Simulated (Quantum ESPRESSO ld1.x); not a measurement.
Bk3+, configuration [Xe] 4f14 5d10 5f8 6s1.75 6p6 7s0.25 (fractional occupations, a model configuration).

Method: non-relativistic Kohn-Sham, exchange-only LDA, spin-polarised, spherical densities, point nucleus; open shells are filled with parallel spins first; relativity is left out, which matters for an element this heavy; computed with ld1.x of Quantum ESPRESSO 7.5.

Energy parts (eV):
part                   energy
total              -791356.15
kinetic             791356.15
electron-nucleus  -1875726.33
Hartree             305346.63
exchange            -12332.61

Orbitals (lengths in bohr, moments of r in powers of bohr):
orbital,occ.,eigenvalue (eV),<1/r>,<r^2>
1s up,1,-112095,96.40,0.0003246
1s down,1,-112095,96.40,0.0003246
2s up,1,-19675.2,22.91,0.004964
2s down,1,-19675.1,22.91,0.004964
2p up,3,-19075.9,22.97,0.003638
2p down,3,-19075.8,22.97,0.003638
3s up,1,-5063.41,9.063,0.02967
3s down,1,-5062.33,9.064,0.02967
3p up,3,-4765.77,9.034,0.02699
3p down,3,-4764.76,9.035,0.02698
3d up,5,-4207.80,8.993,0.02031
3d down,5,-4207.03,8.994,0.02030
4s up,1,-1329.82,4.146,0.1311
4s down,1,-1329.19,4.147,0.1310
4p up,3,-1189.79,4.075,0.1307
4p down,3,-1189.13,4.076,0.1307
4d up,5,-927.461,3.934,0.1279
4d down,5,-926.740,3.935,0.1278
4f up,7,-561.645,3.718,0.1165
4f down,7,-560.677,3.719,0.1163
5s up,1,-312.047,1.961,0.5378
5s down,1,-308.170,1.967,0.5356
5p up,3,-255.902,1.873,0.5813
5p down,3,-251.887,1.879,0.5788
5d up,5,-156.597,1.676,0.7069
5d down,5,-152.330,1.681,0.7045
5f up,7,-40.9493,1.227,1.352
5f down,1,-36.7322,1.215,1.410
6s up,1,-64.5389,0.8442,2.611
6s down,0.75,-61.5514,0.8287,2.692
6p up,3,-48.3236,0.7548,3.232
6p down,3,-45.8418,0.7370,3.360
7s up,0.25,-20.5492,0.3638,13.20
7s down,0,-19.4115,0.3637,13.38

The highest occupied level is 7s up at -20.549 eV. Virial ratio -V/T = 2.00000.

The calculation behind this took 1.4 s of wall time on one thread (processor not recorded).
